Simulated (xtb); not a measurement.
BBr2, charge +1, singlet, at a GFN2-xTB geometry (a state made from the parent by changing its charge), atoms displaced at random by about 0.02 Å a coordinate; xtb with GFN2-xTB.

Here is a job for xtb.
```
$ xtb mol.xyz --gfn 2 --chrg 1 --opt sloppy --json

# file mol.xyz
3

Br     0.01487684     0.00428430    -1.77360799
B     -0.02219785     0.03549681    -0.00080980
Br    -0.00854722     0.01515180     1.76539999
```

Question: What does xtb print? Leave out banner, timings and long lists.

Answer: 
```
   ID    Z sym.   atoms
    1   35 Br     1, 3
    2    5 B      2

           -------------------------------------------------
          |                Calculation Setup                |
           -------------------------------------------------

           -------------------------------------------------
          |                 G F N 2 - x T B                 |
           -------------------------------------------------

          ...................................................
          :                      SETUP                      :
          :.................................................:
          :  # basis functions                  24          :
          :  # atomic orbitals                  22          :
          :  # shells                            8          :
          :  # electrons                        16          :
          :  max. iterations                   250          :
          :  Hamiltonian                  GFN2-xTB          :
          :  restarted?                      false          :
          :  GBSA solvation                  false          :
          :  PC potential                    false          :
          :  electronic temp.          300.0000000     K    :
          :  accuracy                    1.0000000          :
          :  -> integral cutoff          0.2500000E+02      :
          :  -> integral neglect         0.1000000E-07      :
          :  -> SCF convergence          0.1000000E-05 Eh   :
          :  -> wf. convergence          0.1000000E-03 e    :
          :  Broyden damping             0.4000000          :
          :  net charge                          1          :
          :  unpaired electrons                  0          :
          ...................................................

 iter      E             dE          RMSdq      gap      omega  full diag
   1     -8.7831481 -0.878315E+01  0.118E+01    5.33       0.0  T
   2     -8.5645526  0.218595E+00  0.138E+01    2.83       1.0  T
   3     -8.9455730 -0.381020E+00  0.591E+00    4.52       1.0  T
   4     -8.9622502 -0.166772E-01  0.309E+00    4.14       1.0  T
   5     -8.9677075 -0.545737E-02  0.167E+00    4.48       1.0  T
   6     -8.9712086 -0.350102E-02  0.689E-01    4.30       1.0  T
   7     -8.9597161  0.114924E-01  0.231E+00    4.55       1.0  T
   8     -8.9714117 -0.116956E-01  0.143E-01    4.29       1.0  T
   9     -8.9714937 -0.819920E-04  0.532E-02    4.31       1.1  T
  10     -8.9714921  0.160425E-05  0.350E-02    4.31       1.7  T
  11     -8.9714939 -0.177337E-05  0.847E-03    4.31       6.8  T
  12     -8.9714940 -0.112222E-06  0.312E-03    4.31      18.5  T
  13     -8.9714939  0.540265E-07  0.534E-03    4.31      10.8  T
  14     -8.9714940 -0.441908E-07  0.344E-03    4.31      16.8  T
  15     -8.9714940 -0.211440E-07  0.758E-04    4.31      76.1  T
  16     -8.9714940 -0.351594E-10  0.192E-04    4.31     301.2  T

   *** convergence criteria satisfied after 16 iterations ***

         :::::::::::::::::::::::::::::::::::::::::::::::::::::
         ::                     SUMMARY                     ::
         :::::::::::::::::::::::::::::::::::::::::::::::::::::
         :: total energy              -8.931205390983 Eh    ::
         :: gradient norm              0.027174076664 Eh/a0 ::
         :: HOMO-LUMO gap              4.313167107669 eV    ::
         ::.................................................::
         :: SCC energy                -8.971494028267 Eh    ::
         :: -> isotropic ES            0.154019543360 Eh    ::
         :: -> anisotropic ES          0.002794270046 Eh    ::
         :: -> anisotropic XC         -0.003123129102 Eh    ::
         :: -> dispersion             -0.001811152997 Eh    ::
         :: repulsion energy           0.040288637284 Eh    ::
         :: add. restraining           0.000000000000 Eh    ::
         :: total charge               1.000000000000 e     ::
[...]
 * total energy  :    -8.9312054 Eh     change       -0.1266720E-10 Eh
 * total energy  :    -8.9322566 Eh     change       -0.1051242E-02 Eh
 * total energy  :    -8.9323285 Eh     change       -0.7185454E-04 Eh
   *** GEOMETRY OPTIMIZATION CONVERGED AFTER 3 ITERATIONS ***
         :: total energy              -8.932328487883 Eh    ::
[...]
         :::::::::::::::::::::::::::::::::::::::::::::::::::::

           -------------------------------------------------
          |                Property Printout                |
           -------------------------------------------------

    * Orbital Energies and Occupations

         #    Occupation            Energy/Eh            Energy/eV
      -------------------------------------------------------------
         1        2.0000           -1.0913518             -29.6972
         2        2.0000           -1.0842211             -29.5032
         3        2.0000           -0.8003818             -21.7795
         4        2.0000           -0.7667610             -20.8646
         5        2.0000           -0.7539386             -20.5157
         6        2.0000           -0.7539372             -20.5157
         7        2.0000           -0.7103606             -19.3299
         8        2.0000           -0.7103597             -19.3299 (HOMO)
         9                         -0.5443528             -14.8126 (LUMO)
        10                         -0.5443312             -14.8120
        11                         -0.3707047             -10.0874
        12                         -0.3280452              -8.9266
        13                         -0.2479384              -6.7467
        14                         -0.2479384              -6.7467
        15                         -0.2473013              -6.7294
        16                         -0.2473013              -6.7294
        17                         -0.2465324              -6.7085
        18                         -0.2465285              -6.7084
        19                         -0.0643333              -1.7506
       ...                                ...                  ...
        22                          1.4113097              38.4037
      -------------------------------------------------------------
                  HL-Gap            0.1660069 Eh            4.5173 eV
             Fermi-level           -0.6273563 Eh          -17.0712 eV

     #   Z          covCN         q      C6AA      α(0)
     1  35 Br       0.913     0.294   177.021    21.452
     2   5 B        1.703     0.412    32.704    12.051
     3  35 Br       0.913     0.294   177.024    21.452

 Mol. C6AA /au·bohr⁶  :       1039.747708
 Mol. C8AA /au·bohr⁸  :      61080.651518
 Mol. α(0) /au        :         54.955521

Wiberg/Mayer (AO) data.
largest (>0.10) Wiberg bond orders for each atom

 ---------------------------------------------------------------------------
     #   Z sym  total        # sym  WBO       # sym  WBO       # sym  WBO
 ---------------------------------------------------------------------------
     1  35 Br   1.899 --     2 B    1.738     3 Br   0.161
     2   5 B    3.476 --     1 Br   1.738     3 Br   1.738
     3  35 Br   1.899 --     2 B    1.738     1 Br   0.161
 ---------------------------------------------------------------------------

Topologies differ in total number of bonds
Writing topology from bond orders to xtbtopo.mol

molecular dipole:
                 x           y           z       tot (Debye)
 q only:       -0.011       0.036      -0.006
   full:       -0.021       0.046      -0.006       0.130
molecular quadrupole (traceless):
                xx          xy          yy          xz          yz          zz
 q only:       -3.180      -0.001      -3.179      -0.063       0.029       6.359
  q+dip:       -0.745      -0.002      -0.743      -0.015       0.006       1.488
   full:       -0.184      -0.001      -0.182      -0.003       0.001       0.366

optimized geometry written to: xtbopt.xyz

           -------------------------------------------------
          | TOTAL ENERGY               -8.932328487883 Eh   |
          | GRADIENT NORM               0.001104678314 Eh/α |
          | HOMO-LUMO GAP               4.517276790486 eV   |
           -------------------------------------------------

normal termination of xtb
```
